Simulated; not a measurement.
Species: Pa. Configuration: [Rn] 5f2 6d1 6f2 (not the ground configuration).

All-electron calculation, Dirac Kohn-Sham, exchange-only B88, spin-unpolarised, spherical densities, point nucleus; open shells are shared between the two j in proportion to 2j + 1. Program: a radial shooting solver on a logarithmic mesh with Libxc functionals.

Energy parts (eV):
total: -742812.91
kinetic: 906454.44
electron-nucleus: -1913567.05
Hartree: 276959.67
exchange: -12659.98

Orbitals (lengths in bohr, moments of r in powers of bohr):
orbital      occ.  eigenvalue (eV)      <r^2>      <r>       <r^4>  small-component weight
1s1/2           2        -112809.5  0.0002695  0.01386   2.070e-07                1.24e-01
2s1/2           2        -20984.60   0.003980  0.05744  0.00002827                2.93e-02
2p1/2           2        -20223.26   0.002750  0.04659  0.00001624                2.94e-02
2p3/2           4        -16594.74   0.003917  0.05669  0.00003016                2.49e-02
3s1/2           2        -5280.344    0.02575   0.1495    0.001007                1.00e-02
3p1/2           2        -4935.495    0.02317   0.1406   0.0008568                9.97e-03
3p3/2           4        -4101.883    0.02931   0.1588    0.001345                8.66e-03
3d3/2           4        -3555.513    0.02203   0.1370   0.0008545                8.56e-03
3d5/2           6        -3385.505    0.02367   0.1424   0.0009729                8.23e-03
4s1/2           2        -1339.204     0.1198   0.3256     0.02060                3.62e-03
4p1/2           2        -1184.597     0.1198   0.3242     0.02107                3.51e-03
4p3/2           4        -968.4947     0.1477   0.3606     0.03184                3.01e-03
4d3/2           4        -722.1598     0.1477   0.3579     0.03372                2.80e-03
4d5/2           6        -682.3280     0.1566   0.3689     0.03783                2.68e-03
4f5/2           6        -358.8736     0.1519   0.3597     0.04151                2.34e-03
4f7/2           8        -348.6074     0.1564   0.3652     0.04392                2.29e-03
5s1/2           2        -299.3121     0.5208   0.6825      0.3810                1.15e-03
5p1/2           2        -239.9565     0.5687   0.7116      0.4626                1.05e-03
5p3/2           4        -189.6295     0.7023   0.7910      0.7067                8.81e-04
5d3/2           4        -103.0590     0.9037   0.8918       1.240                6.91e-04
5d5/2           6         -95.6495     0.9626   0.9203       1.410                6.54e-04
6s1/2           2         -51.6267      2.553    1.512       9.350                2.76e-04
6p1/2           2         -34.6901      3.222    1.694       15.35                2.19e-04
6p3/2           4         -26.4866      4.161    1.924       25.76                1.70e-04
5f5/2    0.857143          -8.6939      2.968    1.544       20.10                2.64e-04
7s1/2           0          -8.6462      15.21    3.689       337.5                4.86e-05
6d3/2         0.4          -8.0601      9.174    2.824       140.0                7.64e-05
5f7/2     1.14286          -7.9818      3.169    1.592       23.27                2.51e-04
6d5/2         0.6          -7.4575      9.957    2.942       165.1                7.02e-05
7p1/2           0          -5.1725      22.85    4.502       794.8                3.30e-05
7p3/2           0          -4.1321      29.91    5.145        1361                2.59e-05
7d3/2           0          -1.2499      88.45    8.893       11500                8.45e-06
7d5/2           0          -1.1955      92.64    9.104       12580                8.14e-06
6f5/2    0.857143          -0.3375      150.0    11.40       38540                3.89e-06
6f7/2     1.14286          -0.3324      152.0    11.48       39560                3.96e-06

The highest occupied level is 6f7/2 at -0.332 eV. The configuration is held as typed, so some empty levels lie below it. Summed over all electrons, <r^2> = 365.9 bohr^2, which gives a Langevin (diamagnetic) susceptibility term of -290 x 10^-6 cm^3/mol.

The calculation behind this took 0.36 s (wall time) on one thread (processor not recorded).
